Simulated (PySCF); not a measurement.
Predicted microwave data (PBE0/pcSseg-1 in PySCF (dipole) on a GFN2-xTB geometry, gas phase) for one isomer of C8H8O:

| Property | Result |
| --- | --- |
| Rotational constants | A = 2713, B = 844.4, C = 647.4 MHz |
| Dipole components | \|μa\| = 3.10 D, \|μb\| = 2.57 D, \|μc\| = 0.16 D |
| Inertial defect | -4.18 u·Å² |
| κ | -0.81 |

Question: Which structure is it? (One computed conformer of each.)
A. `CC1=CC=CC(=O)C=C1`
B. `[CH2:1]=[CH:2][c:3]1[cH:4][cH:5][cH:6][cH:7][c:8]1[OH:9]` with C1–C2–C3–C4 8°, C7–C8–O9–H 0°
C. `[CH2:1]=[CH:2]/[C:3]([CH:4]=[O:5])=[CH:6]\[C:7]#[C:8][CH3:9]` with C1–C2–C3–C4 -14°, C2–C3–C4–O5 176°
D. `[CH2:1]=[CH:2][c:3]1[cH:4][cH:5][c:6]([OH:7])[cH:8][cH:9]1` with C1–C2–C3–C4 179°, C5–C6–O7–H 180°
E. `[CH2:1]=[C:2]1[CH:3]=[CH:4]/[C:5]1=[CH:6]\[C:7]([CH3:8])=[O:9]` with C5–C6–C7–C8 178°

Answer: C. It is C=C/C(C=O)=C\C#CC, an asymmetric top, point group C1. The candidates at the same level (rigid rotor, commonest isotopes):

| SMILES | A (MHz) | B (MHz) | C (MHz) | μa (D) | μb (D) | μc (D) | Δ (u·Å²) | point group | rotor |
| --- | --- | --- | --- | --- | --- | --- | --- | --- | --- |
| C=C1C=C/C1=C\C(C)=O | 3850 | 992.1 | 792.9 | 1.65 | 1.86 | 0.08 | -3.24 | near Cs | asymmetric top |
| Cc1cccc(=O)cc1 | 3441 | 1257 | 926.0 | 4.99 | 0.82 | 0.00 | -3.12 | Cs | asymmetric top |
| C=Cc1ccccc1O | 2637 | 1563 | 981.9 | 1.49 | 0.63 | 0.02 | -0.36 | near Cs | asymmetric top |
| C=Cc1ccc(O)cc1 | 5097 | 1002 | 837.1 | 0.34 | 1.35 | 0.00 | -0.01 | Cs | near-prolate asymmetric top |
| C=C/C(C=O)=C\C#CC | 2713 | 844.4 | 647.4 | 3.10 | 2.57 | 0.16 | -4.18 | C1 | asymmetric top |

`Cc1cccc(=O)cc1` has B 49 % too high; `C=C1C=C/C1=C\C(C)=O` has A 42 % too high; `C=Cc1ccc(O)cc1` has A 88 % too high; `C=Cc1ccccc1O` has B 85 % too high. No structure here is proved a minimum.

Time and hardware: 5 timed runs behind this (PBE0/pcSseg-1 NMR shielding; inputs of 17 atoms) needed 20 s to 2.4 min of wall time each (median 44 s), on one thread of Intel Xeon 6975P-C or Intel Xeon at 2.5 GHz (where recorded). Some hosts were shared, so the times are rough.
